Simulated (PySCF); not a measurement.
Start geometry of `N/C(O)=C\C=C/C=[NH2+]` from GFN2-xTB (Å):
```
atom  x, y, z in Å
N1    -2.089   -0.164   -1.863
C2    -2.030   -0.173   -0.532
O3    -3.144   -0.273    0.161
C4    -0.849   -0.080    0.216
C5     0.425    0.017   -0.302
C6     1.619    0.119    0.414
C7     1.733    0.158    1.785
N8     2.887    0.259    2.422
H9    -2.964   -0.232   -2.359
H10   -1.252   -0.084   -2.416
H11   -3.950   -0.334   -0.373
H12   -1.009   -0.095    1.282
H13    0.542    0.014   -1.378
H14    2.533    0.174   -0.162
H15    0.852    0.109    2.410
H16    3.754    0.310    1.906
H17    2.936    0.288    3.428
```

What comes out of this run: B3LYP/def2-SV(P) geometry optimisation, gas phase in PySCF 2.14.0?

```
atom  x, y, z in Å
N1    -2.1175   -0.2365   -1.8313
C2    -2.0545   -0.2532   -0.4920
O3    -3.1734   -0.4018    0.2004
C4    -0.8827   -0.1233    0.2826
C5     0.4008   -0.0023   -0.2295
C6     1.6226    0.1355    0.4609
C7     1.7450    0.1923    1.8420
N8     2.8912    0.3213    2.5073
H9    -2.9932   -0.3562   -2.3329
H10   -1.2845   -0.1035   -2.3958
H11   -3.9823   -0.4651   -0.3411
H12   -1.0719   -0.1353    1.3585
H13    0.5175   -0.0170   -1.3218
H14    2.5336    0.2032   -0.1428
H15    0.8559    0.1321    2.4800
H16    3.7847    0.3852    2.0227
H17    2.9103    0.3581    3.5227
```

The energy falls by 0.058 eV over 7 energy and gradient evaluations, the largest force component goes from 0.0102 to 4.1e-04 Eh/bohr, and the atoms move by 0.041 Å rms after alignment. Among the bonds, C4–H12, C5–H13 and C7–H15 change most and about equally (+0.015 to +0.016 Å). Bonds longer at the end by more than 0.005 Å: 16 of 16; shorter: 0. Rotational constants go from 6466, 783.8, 699.1 to 6406, 767.4, 685.4 MHz. The orientation of the end geometry is arbitrary; only internal coordinates are fixed.

The run used 130 basis functions and 47 SCF cycles in all. Time: 34 s; peak memory 0.52 GiB. Hardware: one thread, Arm Neoverse V2 (aarch64), shared host.

No B3LYP/def2-SV(P) frequencies stand behind this structure, so it isn't proved a minimum. Isolated species at its B3LYP/def2-SV(P) geometry (one conformer only).
